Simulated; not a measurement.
`C=[CH][SnH2][CH]=C` and `C=[CH][SnH2][CH3]` differ in one atom or group.

PBE0-D4/def2-TZVP geometries, multiplicity 1. Each molecule was computed in one conformer, which needn't be the lowest.

Elements past krypton have def2 core potentials.

| property | `C=[CH][SnH2][CH]=C` |
| --- | --- |
| HOMO–LUMO gap (PBE/def2-TZVPP) / eV | 5.29 |
| HOMO–LUMO gap (B3LYP/def2-TZVPP) / eV | 6.97 |
| LUMO energy (PBE/def2-TZVPP) / eV | -1.36 |
| LUMO energy (PBE0/def2-TZVPP) / eV | -0.36 |
| size of the dipole moment (PBE/def2-TZVPP) / D | 0.68 |
| HOMO energy (PBE0/def2-TZVPP) / eV | -7.78 |

(1) What does the change do to each property? (An estimate is asked.)

Answers

(1) Computed: 
| property | `C=[CH][SnH2][CH3]` | shift |
| --- | --- | --- |
| HOMO–LUMO gap (PBE/def2-TZVPP) / eV | 5.47 | 0.18 |
| HOMO–LUMO gap (B3LYP/def2-TZVPP) / eV | 7.14 | 0.17 |
| LUMO energy (PBE/def2-TZVPP) / eV | -1.22 | 0.14 |
| LUMO energy (PBE0/def2-TZVPP) / eV | -0.21 | 0.15 |
| size of the dipole moment (PBE/def2-TZVPP) / D | 0.72 | 0.04 |
| HOMO energy (PBE0/def2-TZVPP) / eV | -7.81 | -0.03 |

Dipoles are sizes alone; their direction can turn.

B3LYP here is the variant with VWN-RPA as its local correlation; programs differ in this.

Positive LUMOs are unbound, so they and the gaps depend on the basis.

Wall times of runs on species here (12 to 13 atoms): PBE0-D4/def2-TZVPP single point (2 runs), 2 to 4.6 s each; PBE0-D4/def2-TZVP relaxation (2 runs), 16 s to 2.2 min each; PBE0-D4/def2-TZVP vibrational analysis, 1.9 min. They ran on 4 threads of Arm Neoverse V1 or Intel Xeon Platinum 8581C. The hosts were shared, and the program was a development build.
